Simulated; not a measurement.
Steps of a relaxation of `C#C[SiH](OC)OC` with RKS PBE0-D4/def2-TZVP.

```sh
$ dft run in.yaml --threads 2 --pin off --events-out ev --progress --plain --max-ram 31744MiB --backend cuda --devices 0, --max-vram 18GiB
```

```yaml
crystal:
  periodic: [false, false, false]
  atoms:
    - {symbol: C, position_ang: [1.436230, 0.408060, 2.488030]}
    - {symbol: C, position_ang: [1.150340, 0.342740, 1.322060]}
    - {symbol: Si, position_ang: [0.670000, 0.253970, -0.476430]}
    - {symbol: O, position_ang: [-0.887120, 0.708120, -0.617080]}
    - {symbol: C, position_ang: [-1.474230, 1.911630, -0.228130]}
    - {symbol: O, position_ang: [0.808090, -1.220780, -1.114440]}
    - {symbol: C, position_ang: [0.112080, -2.401040, -0.844360]}
    - {symbol: H, position_ang: [1.694460, 0.462510, 3.506990]}
    - {symbol: H, position_ang: [1.595390, 1.002100, -1.312590]}
    - {symbol: H, position_ang: [-2.550300, 1.828680, -0.388410]}
    - {symbol: H, position_ang: [-1.083320, 2.740590, -0.824640]}
    - {symbol: H, position_ang: [-1.277730, 2.120050, 0.827100]}
    - {symbol: H, position_ang: [-0.965990, -2.239310, -0.888510]}
    - {symbol: H, position_ang: [0.399110, -3.137270, -1.596730]}
    - {symbol: H, position_ang: [0.372990, -2.780050, 0.147140]}
basis:
  gaussian: {orbitals: def2-TZVP}
hamiltonian: {xc: pbe0, dispersion: d4}
relax: {f_tol: 0.005, max_steps: 150}
```

Positions (Å) and forces (eV/Å) along the path, 8 of 12 steps:

```xyz
15
step=1 energy=-16241.1670 eV
C     1.436    0.408    2.488   -0.012    0.002   -0.108
C     1.150    0.343    1.322   -0.321   -0.082   -1.069
Si    0.670    0.254   -0.476   -0.062   -0.247    0.456
O    -0.887    0.708   -0.617    0.201   -0.389   -0.142
C    -1.474    1.912   -0.228   -0.004    0.199    0.110
O     0.808   -1.221   -1.114    0.237    0.019   -0.065
C     0.112   -2.401   -0.844   -0.053   -0.108    0.157
H     1.694    0.463    3.507    0.137    0.030    0.543
H     1.595    1.002   -1.313    0.234    0.521   -0.037
H    -2.550    1.829   -0.388   -0.007    0.090    0.037
H    -1.083    2.741   -0.825   -0.077    0.117   -0.025
H    -1.278    2.120    0.827   -0.083    0.063    0.087
H    -0.966   -2.239   -0.889   -0.116   -0.049   -0.023
H     0.399   -3.137   -1.597   -0.050   -0.056    0.035
H     0.373   -2.780    0.147   -0.025   -0.113    0.043
15
step=3 energy=-16241.2367 eV
C     1.393    0.381    2.413    0.016    0.005    0.007
C     1.122    0.325    1.237    0.000   -0.032    0.070
Si    0.684    0.256   -0.540    0.006    0.039    0.077
O    -0.871    0.718   -0.685   -0.088    0.020   -0.093
C    -1.456    1.907   -0.211    0.038    0.037    0.059
O     0.831   -1.238   -1.140    0.109   -0.017   -0.133
C     0.119   -2.403   -0.801   -0.056   -0.006    0.076
H     1.639    0.429    3.450   -0.012   -0.001   -0.049
H     1.615    1.117   -1.302   -0.041   -0.034    0.005
H    -2.532    1.850   -0.383    0.011   -0.008    0.001
H    -1.067    2.784   -0.741   -0.002   -0.046    0.020
H    -1.281    2.040    0.864    0.003   -0.014   -0.050
H    -0.961   -2.239   -0.856    0.012    0.007    0.000
H     0.392   -3.186   -1.512    0.001    0.026    0.020
H     0.374   -2.742    0.209    0.001    0.024   -0.012
15
step=4 energy=-16241.2469 eV
C     1.363    0.332    2.385   -0.015    0.002   -0.077
C     1.082    0.281    1.212    0.030    0.013   -0.008
Si    0.679    0.259   -0.579   -0.133   -0.152    0.017
O    -0.881    0.715   -0.747    0.102   -0.003    0.000
C    -1.445    1.887   -0.209   -0.072    0.051   -0.006
O     0.847   -1.229   -1.211    0.013    0.160    0.071
C     0.130   -2.360   -0.767   -0.026   -0.087   -0.052
H     1.618    0.379    3.418   -0.003   -0.011    0.029
H     1.609    1.138   -1.307    0.047    0.046   -0.029
H    -2.524    1.853   -0.375    0.024   -0.010    0.007
H    -1.052    2.783   -0.704    0.012   -0.017    0.010
H    -1.260    1.972    0.867    0.018   -0.026   -0.012
H    -0.950   -2.190   -0.824    0.009   -0.006    0.019
H     0.387   -3.197   -1.419   -0.003    0.012    0.016
H     0.398   -2.623    0.261   -0.005    0.027    0.015
15
step=6 energy=-16241.2505 eV
C     1.346    0.323    2.359   -0.001    0.000   -0.001
C     1.082    0.293    1.182   -0.003   -0.001   -0.002
Si    0.689    0.268   -0.609    0.005    0.008   -0.013
O    -0.856    0.757   -0.795    0.006   -0.001    0.003
C    -1.443    1.888   -0.195   -0.012    0.010    0.011
O     0.836   -1.227   -1.220    0.003   -0.003   -0.004
C     0.126   -2.354   -0.753   -0.008    0.003    0.005
H     1.583    0.348    3.399    0.000   -0.001   -0.001
H     1.647    1.120   -1.340   -0.005   -0.005    0.003
H    -2.523    1.826   -0.336    0.000   -0.001   -0.003
H    -1.085    2.813   -0.659    0.004   -0.001    0.000
H    -1.231    1.929    0.879    0.004   -0.004   -0.002
H    -0.954   -2.213   -0.862    0.002    0.001   -0.002
H     0.430   -3.216   -1.349    0.007   -0.003   -0.001
H     0.353   -2.555    0.299   -0.001   -0.002    0.007
15
step=7 energy=-16241.2506 eV
C     1.331    0.316    2.340   -0.002   -0.002    0.007
C     1.078    0.297    1.160    0.009    0.002    0.022
Si    0.698    0.274   -0.633    0.006    0.020    0.003
O    -0.838    0.786   -0.828   -0.040    0.043    0.024
C    -1.440    1.885   -0.182    0.032   -0.010   -0.008
O     0.831   -1.227   -1.232    0.003   -0.039   -0.009
C     0.123   -2.347   -0.741    0.004   -0.020    0.010
H     1.558    0.330    3.382    0.000    0.003   -0.011
H     1.672    1.109   -1.363   -0.008   -0.013    0.001
H    -2.520    1.807   -0.310    0.004   -0.006   -0.004
H    -1.106    2.831   -0.624   -0.004   -0.024    0.014
H    -1.211    1.895    0.889   -0.005    0.001   -0.026
H    -0.955   -2.225   -0.891    0.040   -0.014    0.009
H     0.460   -3.227   -1.293   -0.022    0.049    0.035
H     0.319   -2.503    0.327   -0.016    0.009   -0.066
15
step=9 energy=-16241.2510 eV
C     1.342    0.323    2.346   -0.001    0.000    0.000
C     1.082    0.296    1.168   -0.001   -0.002    0.000
Si    0.692    0.270   -0.624    0.006    0.003   -0.006
O    -0.848    0.772   -0.812   -0.003    0.006    0.010
C    -1.441    1.884   -0.184   -0.002   -0.002   -0.003
O     0.833   -1.228   -1.228    0.001    0.002   -0.002
C     0.123   -2.350   -0.747   -0.002    0.000    0.001
H     1.576    0.343    3.386    0.001    0.001    0.000
H     1.657    1.113   -1.357   -0.001    0.000    0.001
H    -2.521    1.824   -0.331   -0.002   -0.002   -0.002
H    -1.084    2.822   -0.623    0.003    0.001    0.000
H    -1.233    1.897    0.891    0.003   -0.003    0.001
H    -0.954   -2.227   -0.898   -0.001   -0.003    0.000
H     0.459   -3.225   -1.304    0.002    0.000    0.002
H     0.316   -2.514    0.318   -0.002   -0.001   -0.001
15
step=10 energy=-16241.2511 eV
C     1.345    0.324    2.343    0.000    0.001    0.001
C     1.085    0.297    1.165    0.000   -0.002   -0.003
Si    0.692    0.271   -0.626    0.000   -0.002    0.001
O    -0.848    0.773   -0.812    0.005   -0.008   -0.004
C    -1.441    1.883   -0.181   -0.006    0.004    0.003
O     0.832   -1.228   -1.229    0.000    0.001   -0.003
C     0.121   -2.349   -0.747   -0.001    0.002   -0.001
H     1.580    0.346    3.383    0.001    0.000    0.002
H     1.657    1.112   -1.362    0.000    0.001    0.000
H    -2.520    1.828   -0.338   -0.002    0.001   -0.001
H    -1.076    2.822   -0.608    0.001    0.006   -0.001
H    -1.242    1.886    0.896    0.000    0.000    0.003
H    -0.954   -2.234   -0.915    0.003   -0.001    0.001
H     0.471   -3.229   -1.289    0.000   -0.001    0.001
H     0.299   -2.502    0.322   -0.002    0.000    0.002
15
step=12 energy=-16241.2512 eV
C     1.349    0.324    2.340    0.001    0.001    0.000
C     1.087    0.296    1.162    0.000   -0.002   -0.001
Si    0.691    0.271   -0.628   -0.002    0.000    0.002
O    -0.850    0.773   -0.811    0.001   -0.002   -0.002
C    -1.442    1.883   -0.178    0.001    0.003    0.001
O     0.829   -1.228   -1.232    0.000    0.000   -0.001
C     0.120   -2.350   -0.747   -0.001   -0.002    0.001
H     1.586    0.346    3.379    0.000    0.000    0.000
H     1.654    1.112   -1.366    0.000    0.001    0.000
H    -2.519    1.837   -0.346    0.000    0.000    0.000
H    -1.066    2.824   -0.595   -0.001   -0.001    0.000
H    -1.253    1.877    0.901    0.000    0.000   -0.001
H    -0.952   -2.247   -0.936    0.002    0.000    0.001
H     0.488   -3.233   -1.271   -0.001    0.002    0.001
H     0.279   -2.486    0.328    0.000    0.001   -0.002
```

It took 25 s on 2 threads of an AMD EPYC 7R13 on a shared host and a share of an NVIDIA H100 80 GB, with 0.93 GiB of host memory at the peak.
